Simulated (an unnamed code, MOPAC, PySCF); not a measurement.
Dimer: GeH4 (SMILES [GeH4]) (first 5 atoms) with CH6Si (SMILES C[SiH3]); geometry from B3LYP-D3(BJ)/def2-TZVP, rigid monomers moved along the line of their centres of mass till Ge1···H10 is 3.62 Å.
(charge 0, multiplicity 1):
```xyz
13

Ge     0.187    -0.150     0.205
H      0.703    -1.195     1.205
H      0.869    -0.358    -1.155
H      0.497     1.258     0.732
H     -1.333    -0.312     0.045
C     -1.313     0.355     4.386
Si     0.438    -0.045     4.928
H     -1.476     1.434     4.361
H     -2.038    -0.080     5.076
H     -1.521    -0.041     3.391
H      1.428     0.611     4.041
H      0.675    -1.508     4.892
H      0.668     0.432     6.315
```

Monomers are frozen at their geometry in the pair; levels with a basis set take the counterpoise correction. Rows marked so take none.

Cores are frozen in the correlated methods. Filled d and f shells under p-block atoms count as core. CBS(a, b) extrapolates the correlation energy as X⁻³ and adds the Hartree–Fock energy of set b. Rows in 6-31G*, LANL2DZ, STO-3G carry no dispersion term and start afresh at each structure (6-31G* with six Cartesian d functions); the Pople sets are all-electron and without relativity. MP2/6-31G* freezes PySCF's default core, which leaves 3d correlated. LANL2DZ brings its own core potentials from Na on. The state reached by AM1, PM6, PM7 isn't checked; PM7 holds dispersion and hydrogen-bond terms.

Codes used: unnamed code; MOPAC for AM1, PM6, PM7 (differences of heats of formation); PySCF for 6-31G* rows, LANL2DZ rows, STO-3G rows, the dispersion terms. Each number belongs to the level named beside it.

Other levels give for the interaction energy: PBE/def2-TZVPPD -0.25; B3LYP/def2-TZVPPD 0.42; B3LYP-D3(BJ)/def2-TZVPPD -1.08; wB97M-V/def2-TZVPPD -0.85; MP2/CBS(def2-SVPD, def2-TZVPPD) + ΔCCSD(T)/def2-SVPD -0.80 kcal/mol.

Common cheap choices:

| level | interaction energy (kcal/mol) | less -0.80 (MP2/CBS(def2-SVPD, def2-TZVPPD) + ΔCCSD(T)/def2-SVPD) |
|---|---|---|
| AM1 | -0.08 | 0.71 |
| PM6 | 31.65 | 32.45 |
| PM7 | -0.73 | 0.07 |
| HF/STO-3G (no counterpoise) | 0.15 | 0.95 |
| BP86/6-31G* (no counterpoise) | 0.51 | 1.31 |
| B3LYP/6-31G* (no counterpoise) | 0.15 | 0.95 |
| B3LYP/LANL2DZ (no counterpoise) | 0.28 | 1.08 |
| MP2/6-31G* (no counterpoise) | -0.70 | 0.09 |
